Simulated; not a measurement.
Coulomb parameter of the 5f shell of the californium ion Cf3+ in the model configuration [Rn] 5f7 6d2, as a second difference U = [E(n + 0.5) + E(n - 0.5) - 2 E(n)] / (0.5)^2 with all orbitals relaxed. "Bare": the charge of the atom changes with n. "Screened": the 6d shell takes up the change at fixed total charge, which measures U(5f,5f) + U(6d,6d) - 2 U(5f,6d). Calculated with a radial shooting solver on a logarithmic mesh with Libxc functionals: Dirac Kohn-Sham, PBE, spin-unpolarised, spherical densities, finite nucleus; open shells are shared between the two j in proportion to 2j + 1; Fermi nuclear charge, rms radius 5.84 fm (estimated from 0.836 A^(1/3) + 0.57 fm).

case	configuration	E - E(n) (eV)
start	[Rn] 5f7 6d2	0.000
bare +0.5	[Rn] 5f7.5 6d2	-18.908
bare -0.5	[Rn] 5f6.5 6d2	22.877
screened +0.5	[Rn] 5f7.5 6d1.5	-7.229
screened -0.5	[Rn] 5f6.5 6d2.5	8.024

U(bare) = 15.878 eV, U(screened by 6d) = 3.180 eV.

Run times: 5 timed runs behind this needed 0.2 s of wall time each, on one thread (processor not recorded).
